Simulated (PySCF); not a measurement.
**Ionisation energy of At⁺ by level of theory**

At⁺ [Xe] 4f14 5d10 6s2 6p4 (3P) → At²⁺ [Xe] 4f14 5d10 6s2 6p3 (4S), as a difference of total energies. Calculation: PySCF 2.14, in def2-TZVPPD with the def2 core potential (60 electrons) (7s6p4d2f, 59 functions); scalar relativity through the core potential. Correlated levels: valence and next inner shell: nothing frozen outside the core potential. The calculations carry no spin-orbit coupling.

```csv
method,ionisation energy (eV)
UHF,16.644
MP2 (valence and next inner shell),17.398
SCS-MP2 (valence and next inner shell),17.398
CCSD (valence and next inner shell),17.455
CCSD(T) (valence and next inner shell),17.494
```

Task: How much does correlation contribute at CCSD(T) (valence and next inner shell)?

Result: 17.494 − (16.644) = 0.850 eV, measured against UHF.

Spin-orbit coupling is strong in these open shells (close to jj coupling). The scalar numbers leave it out and a first-order estimate fails, so it can dominate the gap to the real levels.

Errors of the correlated levels include the incompleteness of this basis.

For comparison: 17.88 ± 0.02 eV (semi-empirical (NIST evaluation); NIST Atomic Spectra Database, ionization energies).
